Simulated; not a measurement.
C2H7OSi (`[CH2][SiH2]OC`) radical: the same geometry under several functionals.

```yaml
crystal:
  periodic: [false, false, false]
  atoms:
    - {symbol: C, position_ang: [-1.533933, 1.477062, -0.749787]}
    - {symbol: Si, position_ang: [-0.666540, 0.294977, 0.343895]}
    - {symbol: O, position_ang: [0.660312, -0.233726, -0.469939]}
    - {symbol: C, position_ang: [1.565924, -1.156962, 0.083871]}
    - {symbol: H, position_ang: [-1.155282, 1.740320, -1.731968]}
    - {symbol: H, position_ang: [-2.459931, 1.965639, -0.463358]}
    - {symbol: H, position_ang: [-0.258812, 0.937721, 1.630423]}
    - {symbol: H, position_ang: [-1.545687, -0.858255, 0.705997]}
    - {symbol: H, position_ang: [2.022001, -0.772166, 1.003881]}
    - {symbol: H, position_ang: [1.078610, -2.112574, 0.311316]}
    - {symbol: H, position_ang: [2.358838, -1.339135, -0.643631]}
basis:
  gaussian: {orbitals: def2-TZVPP}
magnetization: {spin_polarized: true, initial_magnetization: 1}
hamiltonian: {xc: {name: r2SCAN0}, dispersion: d4}
output: {orbitals: {seedname: orbitals}}
```

```sh
$ dft run in.yaml --threads 4 --pin off --events-out ev --progress --plain --max-ram 10444MiB
```

Output, abridged:

```
Functional definition: r2SCAN0
1215 factors; their error is unknown
mean field evaluation 1: about -12103.8017 eV, gradient 4.0e1 eV
mean field evaluation 2: about -12100.5143 eV, gradient 5.0e1 eV
mean field evaluation 4: about -12110.4291 eV, gradient 2.3e0 eV
mean field evaluation 8: about -12110.4561 eV, gradient 5.6e-2 eV
mean field evaluation 16: about -12110.4688 eV, gradient 1.2e-4 eV
mean field -12110.46883984 eV, -445.0515210937 hartree, gradient 3.5e-5 eV, S^2 0.756765; 0 other end points of the search recorded, 0 dependent functions left out
reference -12110.46885189 eV, -445.0515215362 hartree; 21, 20 occupied and 212, 213 virtual orbitals, 1215 factors
Total energy: -12110.52289835 eV, -445.0535077070 hartree
```

It took 2.9 s on 4 threads of an Intel Xeon 6985P-C on a shared host, with 0.73 GiB of host memory at the peak.

Changing it to `hamiltonian: {xc: {name: BHLYP}, dispersion: d4}` (abridged; 2.3 s):

```
Functional definition: BHLYP
mean field evaluation 16: about -12111.8333 eV, gradient 5.0e-4 eV
mean field -12111.83334371 eV, -445.1016656860 hartree, gradient 3.0e-5 eV, S^2 0.754780
Total energy: -12112.05358484 eV, -445.1097593983 hartree
```

The same input with `hamiltonian: {xc: {name: r2SCANh}, dispersion: d4}` (abridged; 3 s):

```
Functional definition: r2SCANh
mean field evaluation 16: about -12110.7793 eV, gradient 1.7e-4 eV
mean field -12110.77926004 eV, -445.0629288253 hartree, gradient 3.4e-5 eV, S^2 0.756583
Total energy: -12110.82835840 eV, -445.0647331571 hartree
```

Changing it to `hamiltonian: {xc: hse06, dispersion: d4}` (abridged; 2.1 s):

```
Functional definition: HSE06
mean field evaluation 16: about -12105.3190 eV, gradient 1.9e-4 eV
mean field -12105.31904325 eV, -444.8622695596 hartree, gradient 2.1e-5 eV, S^2 0.754514
Total energy: -12105.46447039 eV, -444.8676139085 hartree
```

The same input with `hamiltonian: {xc: {name: wB97X-V}}` (abridged; 4.2 s):

```
Functional definition: wB97X-V
mean field evaluation 16: about -12111.4381 eV, gradient 7.8e-5 eV
mean field -12111.43805285 eV, -445.0871390145 hartree, gradient 7.8e-5 eV, S^2 0.753239
Total energy: -12111.43805085 eV, -445.0871389412 hartree
```

With the line `hamiltonian: {xc: {name: B3LYP}, dispersion: d4}` and forces (abridged; 2.4 s):

```
Functional definition: B3LYP
mean field evaluation 16: about -12114.8899 eV, gradient 1.1e-4 eV
mean field -12114.88992170 eV, -445.2139928550 hartree, gradient 2.3e-5 eV, S^2 0.753586
Total energy: -12115.19013236 eV, -445.2250253935 hartree
Atom 0 force    -0.050392     0.061699    -0.049739 eV/Å
Atom 1 force    -0.140501     0.033236     0.128987 eV/Å
Atom 2 force    -0.120439     0.141425    -0.110117 eV/Å
Atom 3 force     0.287090    -0.249182     0.090635 eV/Å
Atom 4 force    -0.035673    -0.008116     0.061021 eV/Å
Atom 5 force     0.056798    -0.022604    -0.030889 eV/Å
Atom 6 force    -0.025560    -0.042090    -0.069229 eV/Å
Atom 7 force     0.051994     0.065988    -0.013886 eV/Å
Atom 8 force    -0.017101    -0.023688    -0.044113 eV/Å
Atom 9 force     0.029346     0.042694    -0.009559 eV/Å
Atom 10 force    -0.035562     0.000637     0.046888 eV/Å
Dipole moment:     0.032772    -0.052554     0.060525 e Å
```

HSE06 is the plane-wave form, built on full-range PBE exchange.

B3LYP takes the VWN-RPA correlation (the form of Gaussian; ORCA's B3LYP/G).
